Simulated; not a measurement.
Ionisation ladder of platinum, from Pt66+ to Pt77+. Each ion is in the ground configuration listed by NIST, and IE = E(next ion) - E(this ion), with E = 0 for the bare nucleus. Calculated with a radial shooting solver on a logarithmic mesh with Libxc functionals: scalar-relativistic Kohn-Sham, PBE, spin-polarised, spherical densities, finite nucleus; open shells are filled with parallel spins first (spin-orbit coupling, left out, can overturn this in heavy ions); Fermi nuclear charge, rms radius 5.427 fm.

| species | configuration | IE, Delta-SCF (eV) | -e(HOMO) (eV) | HOMO | <r> HOMO (bohr) | IE, NIST (eV) | kind | error (eV) |
|---|---|---|---|---|---|---|---|---|
| Pt66+ | [Ne] 3s2 | 7984.4 | 7926.7 | 3s | 0.171 | 7960 | theory | +24.4 |
| Pt67+ | [Ne] 3s1 | 8126.8 | 8068.4 | 3s up | 0.171 | 8100 | theory | +26.8 |
| Pt68+ | [Ne] | 18061.7 | 17894.1 | 2p | 0.0640 | 17540 | theory | +521.7 |
| Pt69+ | [He] 2s2 2p5 | 18412.5 | 18246.0 | 2p down | 0.0636 | 17890 | theory | +522.5 |
| Pt70+ | [He] 2s2 2p4 | 18757.3 | 18594.2 | 2p down | 0.0633 | 18280 | theory | +477.3 |
| Pt71+ | [He] 2s2 2p3 | 19222.9 | 19048.6 | 2p up | 0.0628 | 18630 | theory | +592.9 |
| Pt72+ | [He] 2s2 2p2 | 19583.6 | 19410.5 | 2p up | 0.0625 | 20840 | theory | -1256.4 |
| Pt73+ | [He] 2s2 2p1 | 19938.0 | 19768.4 | 2p up | 0.0621 | 21280 | theory | -1342.0 |
| Pt74+ | [He] 2s2 | 21902 | 21766 | 2s | 0.0695 | 21840 | theory | +61.7 |
| Pt75+ | [He] 2s1 | 22260 | 22121 | 2s up | 0.0692 | 22205.7 | theory | +54.3 |
| Pt76+ | [He] | 89284 | 88731 | 1s | 0.0171 | 88955.1 | theory | +329.1 |
| Pt77+ | 1s1 | 90806 | 90247 | 1s up | 0.0170 | 90659.8 | theory | +145.7 |

Reference values: NIST Atomic Spectra Database (exp. = measured, semi-emp. = semi-empirical, theory = theoretical value adopted there). The ionisation energy per charge of the ion left behind rises most, in proportion, at Pt76+ ([He]), from 292.89 to 1159.5 eV. Open shells are spherical and high-spin; term and fine-structure splittings are not resolved. Spin-orbit splitting is averaged out at the scalar-relativistic level.

Cost: 12 timed runs behind this needed 0.04 to 0.1 s of wall time each (median 0.07 s), on one thread (processor not recorded).
